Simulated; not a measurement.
Species: Cr+. Configuration: [Ne] 3s2 3p5 3d5 4s1 (not the ground configuration). Method: scalar-relativistic Kohn-Sham, exchange-only LDA, spin-unpolarised, spherical densities, point nucleus; computed with a radial shooting solver on a logarithmic mesh with Libxc functionals.

Normalised radial functions P(r) = r R(r), r in bohr:

```
   r/bohr * 2p, o 3d, + 4s (the largest magnitude, 1.91, reaches the edge; | marks zero, & curves that meet)
 0.007975                             &+
   0.0119                             o&
  0.01775                             o+*
  0.02669                             o+ *
  0.03982                             o+    *
   0.0594                             o+         *
  0.08861                             +o               *
   0.1322                           + |o                      *
   0.1972                          +  |  o                       *
   0.2942                            +|     o                *
   0.4424                             | +      o   *
     0.66                             |   &       o
   0.9846                             |*+         o
    1.469                        +    *        o
    2.191                    +        *     o
    3.269                     +       * o
    4.877                         +   *o
    7.334                            +&
```

2p: eigenvalue -573.39 eV, 0 radial nodes, <r> = 0.260 bohr, 90 % of the charge inside 0.427 bohr. 3d: eigenvalue -13.630 eV, 0 radial nodes, <r> = 1.26 bohr, 90 % of the charge inside 2.19 bohr. 4s: eigenvalue -10.826 eV, 3 radial nodes at r = 0.0829, 0.351, 1.10 bohr, <r> = 2.91 bohr, 90 % of the charge inside 4.34 bohr.

The run behind this needed 0.11 s of wall time on one thread (processor not recorded).
